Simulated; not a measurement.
Program: an electronic-structure code. Geometries: PBE0-D4/def2-TZVP. ΔE: electronic, gas phase. CCSD(T)/CBS adds triple-zeta CCSD(T) − MP2 to the extrapolated MP2 energy (def2 sets, frozen cores). This one scheme is used for every species. Functionals use def2-TZVPP. Each species was taken in one conformer, which may not be the lowest.

Consider the formal exchange of groups at the Si–O bond: `CO[SiH2]CF` + `BC` → `BC[SiH2]CF` + CH₃OH.

`CO[SiH2]CF`:

```xyz
12

C     0.295   -1.593    1.017
O    -0.390   -0.372    1.194
Si   -0.012    1.005    0.393
C    -0.461    0.909   -1.440
F     0.307   -0.069   -2.075
H    -0.019   -2.276    1.808
H     1.380   -1.458    1.083
H     0.059   -2.043    0.048
H     1.448    1.282    0.495
H    -0.813    2.094    1.005
H    -1.517    0.654   -1.584
H    -0.278    1.866   -1.943
```

`BC`:

Cartesian coordinates in Å:
```
B 0.349 0.026 0.807
C -0.300 0.050 -0.599
H 1.446 0.474 0.987
H -0.204 -0.500 1.731
H 0.050 0.846 -1.259
H 0.050 -0.893 -1.057
H -1.390 -0.002 -0.609
```

`BC[SiH2]CF`:

Z-matrix (Å, degrees):
```
C
Si 1 1.889
B 1 1.532 2 107.3
H 1 1.095 2 103.1 3 121.7
H 1 1.094 2 104.7 3 -122.6
C 2 1.896 1 108.7 3 -177.5
H 2 1.485 1 111.0 3 -57.4
H 2 1.488 1 111.7 3 64.5
H 3 1.198 1 120.6 2 85.7
H 3 1.198 1 120.7 2 -90.3
F 6 1.392 2 110.2 1 56.6
H 6 1.095 2 111.2 1 -63.2
H 6 1.095 2 111.2 1 176.6
```

CH₃OH:

Z-matrix (Å, degrees):
```
C
O 1 1.409
H 1 1.097 2 112.4
H 1 1.090 2 107.0 3 -118.5
H 1 1.097 2 112.4 3 123.0
H 2 0.959 1 108.5 3 -61.6
```

(1) Is it downhill or uphill in electronic energy at CCSD(T)/CBS, and by how much? (An estimate is asked.)

(2) What do these levels give: r2SCAN-D4, PBE, r2SCAN, MP2/def2-TZVPP, HF/def2-QZVPP, HF/CBS(def2)? (An estimate is asked.)

Largest T1 diagnostic among the species: 0.011.

## Answers

(1) The program gave: Uphill: ΔE = +18.2 kcal/mol.

(2) The calculation gave: r2SCAN-D4 18.0, PBE 15.7, r2SCAN 18.1, MP2/def2-TZVPP 18.4, HF/def2-QZVPP 23.6, HF/CBS(def2) 23.7 kcal/mol.

From PBE to PBE0 (25 % exact exchange), in def2-TZVPP and without D4, ΔE moves by +0.8 kcal/mol. In def2-TZVPP, CCSD(T) changes the Hartree–Fock value by −5.2 kcal/mol (the triples alone add −0.7 kcal/mol) and MP2 changes it by −5.0 kcal/mol.

Wall times of runs on species here (6 to 13 atoms): PBE0-D4/def2-TZVPP single point (4 runs), 1.2 to 3 s each on 2 to 4 threads; r2SCAN-D4/def2-TZVPP single point (4 runs), 1.9 to 5.5 s each on 2 to 4 threads; PBE0-D4/def2-TZVP relaxation (4 runs), 6 to 43 s each on 2 to 4 threads; PBE0-D4/def2-TZVP vibrational analysis (3 runs), 29 s to 2.5 min each on 2 to 4 threads; CCSD(T)/def2-QZVPP single point (2 runs), 6.5 to 87 s each on 2 threads, plus one NVIDIA H100 GPU for one of the runs; CCSD(T)/def2-TZVPP single point (4 runs), 6.5 s to 3.5 min each on 2 to 4 threads. The processor was Arm Neoverse V2 (where recorded). Some hosts and some GPUs were shared, and the program was a development build.
